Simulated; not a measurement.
The numbers below are computed, except where a source is named.
Correlation energies from several functionals, in hartree. Species: Rf2+ [Rn] 5f14 7s2; Be3+ 1s1; P4+ [Ne] 3s1. Level of theory: non-relativistic Kohn-Sham, exchange-only B88, spin-polarised, spherical densities, point nucleus (a radial shooting solver on a logarithmic mesh with Libxc functionals). Every spin shell is full or empty, so the densities are truly spherical. Functionals are evaluated on that one density, not self-consistently.

functional,Rf2+,Be3+,P4+
PW92,-11.118,-0.037711,-0.93624
VWN5,-11.161,-0.037643,-0.94105
Wigner,-5.5501,0,-0.55031
PBE,-6.6910,-0.0061884,-0.40674
PBEsol,-7.4468,-0.0086529,-0.48248
P86,-7.4918,0.0048044,-0.46361
PW91,-7.1579,-0.0080380,-0.45485
OP (B88),-5.6223,0,-0.45194
revTPSS,-6.7359,0,-0.41738
SCAN,-6.7664,0,-0.40532
r2SCAN,-6.7694,0,-0.40916
Tao-Mo,-6.5736,0,-0.36909

Cost: 3 timed runs behind this needed 0.09 to 0.54 s of wall time each, on one thread (processor not recorded).
